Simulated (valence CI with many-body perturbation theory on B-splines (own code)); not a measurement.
Hyperfine factors and g values of Bh91+

Computed by configuration interaction combined with many-body perturbation theory (CI+MBPT): six valence electrons over a frozen Dirac-Fock core [Ne], a basis of 9 s, 9 p, 8 d, 6 f, 3 g, 1 h functions for each j, with the one-electron correlation potential Σ1, the two-electron term Σ2, the three-electron term Σ3, Breit, model QED; selected CI, second order for the rest, scaled by the run's own slope (own B-spline code, finite nucleus).

The last digits are not significant, and no measured levels were compared; by estimate large intervals hold to a few tenths of a per cent, small ones and those within an open d or f shell to about a per cent. Among the levels kept, up to 1500 cm⁻¹ of a level comes from second order outside the variational space, and about a tenth of that is noise between levels of different J, which matters for small intervals.

A/g_I is the dipole constant over the nuclear g factor μ/I (μ in nuclear magnetons, uniformly magnetised nucleus), B/Q the quadrupole constant per barn. Both hold the static response of the core; the bare values leave it out. Large factors of s and p1/2 electrons are usually good to 5 to 10 %; those of open d and f shells near neutrality can be off by tens of per cent, and small factors of p3/2, d and f electrons come from cancelling terms and can be off by a factor of two or in sign, in half-filled shells by more. B is blank for J = 1/2, where it vanishes, and for nearly pure S terms. Energies count from the lowest level. Levels with J = 0 are left out.

Levels are named by their leading jj configuration (3d3/2^4 stands for four electrons in 3d with j = 3/2), which in mixed levels can hold well under half, so a name can repeat and another be missing. Letters in brackets count levels of one name in rising energy.

```tsv
Level	E (× 10³ cm⁻¹)	g	A/g_I (MHz)	A/g_I bare	B/Q (MHz/b)	B/Q bare
(3s^2 3p1/2^2 3p3/2^2) J=2	0.00	1.306	781000	773000	44800	44400
(3s^2 3p1/2^2 3p3/2 3d3/2) J=2	3079.9	1.031	601000	607000	-7970	-7620
(3s^2 3p1/2^2 3p3/2 3d3/2) J=3	3192.9	1.044	599000	606000	2060000	2050000
(3s^2 3p1/2^2 3p3/2 3d3/2) J=1	3201.0	1.051	594000	601000	-829000	-825000
(3s^2 3p1/2^2 3d3/2^2) J=2	6296.0	0.758	423000	443000	2960	3200
(3s^2 3p1/2^2 3p3/2 3d5/2) J=4	6647.7	1.224	388000	391000	2040000	2030000
(3s^2 3p1/2^2 3p3/2 3d5/2) J=2	6773.2	1.193	209000	216000	-1160000	-1150000
(3s^2 3p1/2^2 3p3/2 3d5/2) J=3	6988.9	1.203	339000	343000	-216000	-211000
(3s^2 3p1/2^2 3p3/2 3d5/2) J=1	7148.0	1.061	-313000	-292000	259000	258000
(3s^2 3p1/2^2 3d3/2 3d5/2) J=3	9944.8	1.054	233000	244000	77600	77000
(3s^2 3p1/2^2 3d3/2 3d5/2) J=2	10084	1.143	178000	187000	-158000	-162000
(3s^2 3p1/2^2 3d3/2 3d5/2) J=4	10125	1.026	255000	268000	596000	604000
(3s^2 3p1/2^2 3d3/2 3d5/2) J=1	10168	1.479	-44600	-44800	112000	114000
(3s^2 3p1/2^2 3d5/2^2) J=4	13697	1.167	156000	165000	242000	244000
(3s^2 3p1/2^2 3d5/2^2) J=2	13832	1.178	156000	164000	-165000	-166000
(3s^2 3p1/2 3p3/2^3) J=1	18393	1.475	-3810000	-3750000	-889000	-880000
(3s^2 3p1/2 3p3/2^3) J=2	18496	1.130	5400000	5320000	-1830000	-1810000
(3s 3p1/2^2 3p3/2^3) J=2	21103	1.406	1.06e+07	1.05e+07	-1580000	-1570000
(3s^2 3p1/2 3p3/2^2 3d3/2) J=1 [a]	21230	1.138	-4850000	-4750000	-491000	-489000
(3s^2 3p1/2 3p3/2^2 3d3/2) J=2 [a]	21328	1.037	2380000	2360000	-844000	-836000
(3s^2 3p1/2 3p3/2^2 3d3/2) J=3 [a]	21413	1.032	2440000	2410000	113000	115000
(3s^2 3p1/2 3p3/2^2 3d3/2) J=1 [b]	21442	1.083	1960000	1950000	-490000	-486000
(3s^2 3p1/2 3p3/2^2 3d3/2) J=4	21482	1.019	2950000	2920000	332000	338000
(3s^2 3p1/2 3p3/2^2 3d3/2) J=2 [b]	21692	0.766	4910000	4850000	1080000	1080000
(3s^2 3p1/2 3p3/2^2 3d3/2) J=3 [b]	21893	1.137	-389000	-370000	157000	158000
(3s^2 3p1/2 3p3/2^2 3d3/2) J=2 [c]	22043	1.240	2390000	2360000	-299000	-301000
(3s^2 3p1/2 3p3/2^2 3d3/2) J=1 [c]	22134	1.213	-1220000	-1190000	1080000	1070000
(3s^2 3p1/2 3p3/2^2 3d3/2) J=1 [d]	22333	1.068	-4670000	-4580000	-862000	-851000
(3s 3p1/2^2 3p3/2^2 3d3/2) J=2 [a]	23998	1.360	8770000	8630000	-551000	-552000
(3s 3p1/2^2 3p3/2^2 3d3/2) J=1 [a]	24044	1.659	7300000	7180000	-386000	-382000
(3s 3p1/2^2 3p3/2^2 3d3/2) J=3	24126	1.258	6960000	6850000	14400	10900
(3s 3p1/2^2 3p3/2^2 3d3/2) J=4	24169	1.176	6150000	6060000	513000	516000
(3s 3p1/2^2 3p3/2^2 3d3/2) J=1 [b]	24330	1.033	4280000	4220000	14.8	-2680
(3s^2 3p1/2 3p3/2 3d3/2^2) J=2	24358	0.840	1480000	1480000	-1130000	-1120000
(3s^2 3p1/2 3p3/2 3d3/2^2) J=1	24466	0.423	-457000	-414000	398000	396000
```

Time and hardware: the run behind this took 5.7 min of wall time on one thread of Intel Xeon at 2.3 GHz. The host was shared with other jobs, which can slow a run.
